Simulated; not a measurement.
Consider the germylene formation by 1,1-elimination: `[CH3][GeH]([F])[InH2]` → `[CH3][GeH]` + `[F][InH2]`.

Calculated with an electronic-structure code (gas phase, PBE0-D4/def2-TZVP geometries, no zero-point term in ΔE). CBS: MP2 limit from def2 TZ/QZ plus the TZ coupled-cluster correction, frozen cores. Functionals use def2-TZVPP. B3LYP here is the variant with VWN-RPA as its local correlation; programs differ in this. Elements past krypton have def2 core potentials. For Ge, In outer-core shells are correlated without core-valence functions, which leaves a few kJ/mol of doubt a bond. Scalar relativity is left out up to krypton.

`[CH3][GeH]([F])[InH2]`:

Cartesian coordinates in Å:
```
C 1.360 -0.559 -0.929
Ge -0.059 -0.645 0.407
F 0.776 -0.552 1.961
In -1.739 1.369 0.531
H 2.085 -1.352 -0.737
H 0.946 -0.696 -1.930
H 1.866 0.405 -0.884
H -0.682 -2.062 0.411
H -3.449 1.125 0.500
H -1.105 2.969 0.671
```

`[CH3][GeH]`:

Z-matrix (Å, degrees):
```
C
Ge 1 1.989
H 1 1.095 2 109.6
H 1 1.096 2 109.2 3 -116.0
H 1 1.090 2 112.8 3 122.2
H 2 1.601 1 93.1 3 57.3
```

`[F][InH2]`:

Cartesian coordinates in Å:
```
F -1.497 -0.931 0.125
In 0.164 0.102 -0.014
H 0.418 1.009 1.404
H 0.914 -0.180 -1.515
```

```json
{"level": "LDA (SPW92)", "ΔE (kJ/mol)": "223.3", "difference from CCSD(T)/CBS": "32.8"}
{"level": "r2SCANh-D4", "ΔE (kJ/mol)": "206.4", "difference from CCSD(T)/CBS": "15.9"}
{"level": "B2PLYP", "ΔE (kJ/mol)": "185.6", "difference from CCSD(T)/CBS": "-4.9"}
{"level": "PBE0", "ΔE (kJ/mol)": "197.9", "difference from CCSD(T)/CBS": "7.4"}
{"level": "B3LYP", "ΔE (kJ/mol)": "169.9", "difference from CCSD(T)/CBS": "-20.6"}
{"level": "r2SCAN0", "ΔE (kJ/mol)": "208.6", "difference from CCSD(T)/CBS": "18.1"}
{"level": "LC-ωPBE", "ΔE (kJ/mol)": "203.0", "difference from CCSD(T)/CBS": "12.5"}
{"level": "RPA@PBE/def2-TZVPP", "ΔE (kJ/mol)": "185.9", "difference from CCSD(T)/CBS": "-4.6"}
{"level": "CCSD/def2-SVP", "ΔE (kJ/mol)": "187.3", "difference from CCSD(T)/CBS": "-3.2"}
{"level": "SCS-MP2/def2-QZVPP", "ΔE (kJ/mol)": "195.2", "difference from CCSD(T)/CBS": "4.7"}
{"level": "CCSD(T)/CBS", "ΔE (kJ/mol)": "190.5", "difference from CCSD(T)/CBS": "0"}
```

Largest T1 diagnostic among the species: 0.016.

From PBE to PBE0 (25 % exact exchange), in def2-TZVPP and without D4, ΔE moves by +14.6 kJ/mol. The D4 term adds +10.9 kJ/mol with B3LYP and +6.2 kJ/mol with PBE0; it sums over pairs of atoms, weighted by their polarisabilities, and B3LYP, whose exchange is more repulsive, gets the larger term.

CCSD(T)/CBS has its own doubt, a few kJ/mol and more with outer-core shells, so smaller differences from it don't rank the levels.

Wall times of runs on species here (4 to 10 atoms): PBE0-D4/def2-TZVPP single point (3 runs), 0.9 to 3.7 s each on 2 to 4 threads; LC-wPBE/def2-TZVPP single point (2 runs), 2.9 to 3.1 s each on 2 to 4 threads; r2SCANh-D4/def2-TZVPP single point (3 runs), 1.2 to 6 s each on 2 to 4 threads; CCSD(T)/def2-TZVPP single point (3 runs), 5.5 s to 4.6 min each on 2 to 4 threads; MP2/def2-QZVPP single point, 24 s on 4 threads; PBE0-D4/def2-TZVP vibrational analysis (3 runs), 18 s to 3.2 min each on 2 to 4 threads. They ran on AMD EPYC 7R13 or Arm Neoverse V1 (where recorded). Some hosts were shared with other jobs. The program was a development build.
